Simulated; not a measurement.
Reactions of `C[SiH](F)CN`.

Isolated molecules relaxed with PBE0-D4/def2-TZVP; ΔE leaves out vibrations. CCSD(T)/CBS is the MP2 limit (def2-TZVPP, def2-QZVPP) plus CCSD(T) − MP2 in def2-TZVPP, frozen cores. This one scheme is used for every species, atoms too. DFT in def2-TZVPP. B3LYP here is the variant with VWN-RPA as its local correlation; programs differ in this. Open shells (•) are unrestricted, without spin–orbit coupling. Spin–orbit coupling would lower the free atoms: a little for C, F, Si. Bonds to Se are less sure, by a few kJ/mol each and by 10 to 20 or more in all where they break to atoms, as the def2 sets lack core-valence functions. Scalar relativity is left out up to krypton. One conformer a species, not always the lowest.

```tsv
reaction	CCSD(T)/CBS(def2) (kJ/mol)
`C[SiH](F)CN` → `[CH2]N`• + `C[SiH]F`•	?
`C[SiH](F)CN` + `OCO` → `NCOCO` + `C[SiH2]F`	?
`C[SiH](F)CN` + `N[SiH](O)O` → `C[SiH](F)N[SiH](O)O` + CH₃NH₂	-88
`C[SiH](F)CN` → `C[SiH2]C(N)F`	200
`C[SiH](F)CN` + `FCS[SiH3]` → `C[SiH2]SCF` + `NC[SiH2]F`	?
`C[SiH](F)CN` → 2 C• + F• + 8 H• + N• + Si•	4839
`C[SiH](F)CN` + H₂Se → `C[SiH](F)[SeH]` + CH₃NH₂	-75
`C[SiH](F)CN` + `N[SiH3]` → `C[SiH](F)N[SiH3]` + CH₃NH₂	-88
`C[SiH](F)CN` → `C[SiH2]NCF`	131
`C[SiH](F)CN` + H₂ → `NC[SiH2]F` + CH₄	-15
```

(1) Fill in the missing values. (An estimate is asked.)

Largest T1 diagnostic: 0.016, for `[CH2]N`•.

Results:

(1) Computed: `C[SiH](F)CN` → `[CH2]N`• + `C[SiH]F`•: +358.6 kJ/mol; `C[SiH](F)CN` + `OCO` → `NCOCO` + `C[SiH2]F`: +60.3 kJ/mol; `C[SiH](F)CN` + `FCS[SiH3]` → `C[SiH2]SCF` + `NC[SiH2]F`: +2.4 kJ/mol.

Wall times of runs on species here (2 to 15 atoms): PBE0-D4/def2-TZVPP single point (20 runs), 0.05 to 3.9 s each on 2 to 4 threads, plus one NVIDIA H100 GPU for one of the runs; PBE0-D4/def2-TZVP vibrational analysis (12 runs), 0.15 s to 2.5 min each on 2 to 4 threads. They ran on various AMD EPYC and Arm Neoverse processors (where recorded). Some hosts and some GPUs were shared, so the times are rough. The program was a development build.
